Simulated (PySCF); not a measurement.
# `BrC=C1C=CC=C1`, C6H5Br

Geometry (Å), atoms numbered from 1 in this order:
```xyz
12

Br    2.930    1.014   -0.316
C     1.679   -0.365   -0.405
C     0.363   -0.217   -0.158
C    -0.612   -1.316   -0.234
C    -1.828   -0.803    0.072
C    -1.683    0.631    0.355
C    -0.381    0.985    0.219
H     2.113   -1.329   -0.681
H    -0.368   -2.345   -0.493
H    -2.769   -1.352    0.107
H    -2.503    1.295    0.629
H     0.063    1.970    0.357
```

Method: PySCF 2.14.0, quadratic response CAM-B3LYP/def2-TZVPD first hyperpolarisability, Taylor convention, gas phase. Geometry: PBE0-D3(BJ)/def2-SVP.

The calculation is non-relativistic, which matters for the atoms heavier than Zn.

Question: What is the first hyperpolarisability, and how does it disperse?

Answer: In au, Taylor convention; the vector part is βᵢ = ⅓ Σⱼ (βᵢⱼⱼ + βⱼᵢⱼ + βⱼⱼᵢ); β∥ is 3/5 of the vector part along the dipole, the dipole points from − to +:
```csv
process,λ (nm),β vector norm,β∥,β HRS,depolarisation ratio
"static β(0;0,0)",∞,328.8,-140.8,136.8,4.92
"second harmonic β(−2ω;ω,ω)",1907,380.8,-160.9,158.0,4.88
"Pockels β(−ω;ω,0)",1907,345.0,-147.1,–,–
"second harmonic β(−2ω;ω,ω)",1064,540.2,-221.1,223.2,4.73
"Pockels β(−ω;ω,0)",1064,384.8,-162.5,–,–
```

Question: Which lowest excitations, dipole and polarisabilities go with it?

Answer: S1 3.36 eV (f = 0.007); S2 4.74 eV (f = 0.487); S3 5.49 eV (f = 0.000); dipole 0.84 D; isotropic α 98.5 au static, 99.1 au at 1907 nm, 100.4 au at 1064 nm, 100.9 au at 953.5 nm, 107.3 au at 532 nm.

The PySCF run behind this (12 atoms in its input) needed 74 s on one thread of Arm Neoverse V2, with a peak memory of 1.3 GiB. The host was shared, so the time is rough.
